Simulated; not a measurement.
The numbers below are computed, except where a source is named.
All-electron atom: Bk44+ in [Kr] 4d10 4f7. Code: a radial shooting solver on a logarithmic mesh with Libxc functionals. Model: Dirac Kohn-Sham, LB94 model potential, spin-unpolarised, spherical densities, finite nucleus; open shells fill j = l - 1/2 first; Fermi nuclear charge, rms radius 5.82 fm (estimated from 0.836 A^(1/3) + 0.57 fm).

Radial electron density D(r) = 4 pi r^2 rho(r):

```
   r/bohr * D(r) (the largest magnitude, 190, reaches the edge; | marks zero)
 0.000863 |      *
 0.001115 |         *
 0.001429 |             *
 0.001845 |                 *
 0.002384 |                      *
 0.003079 |                            *
 0.003977 |                                  *
 0.005138 |                                        *
 0.006637 |                                           *
 0.008573 |                                            *
  0.01099 |                                          *
  0.01419 |                                       *
  0.01833 |                                      *
  0.02368 |                                           *
  0.03059 |                                                  *
  0.03951 |                                                      *
  0.05104 |                                                  *
  0.06593 |                                            *
  0.08449 |                                               *
   0.1091 |                                                    *
    0.141 |                                           *
   0.1821 |                             *
   0.2352 |                              *
   0.3039 |                             *
   0.3925 |               *
   0.5071 |   *
   0.6498 *
   0.8394 *
    1.084 *
```

D(r) has 4 maxima, at r = 0.00798, 0.0392, 0.108, 0.270 bohr, and minima at 0.0168, 0.0692, 0.202 bohr, inside which lie 2.11, 10.91, 30.27 electrons.

Cost: the calculation behind this needed 0.16 s of wall time on one thread (processor not recorded).
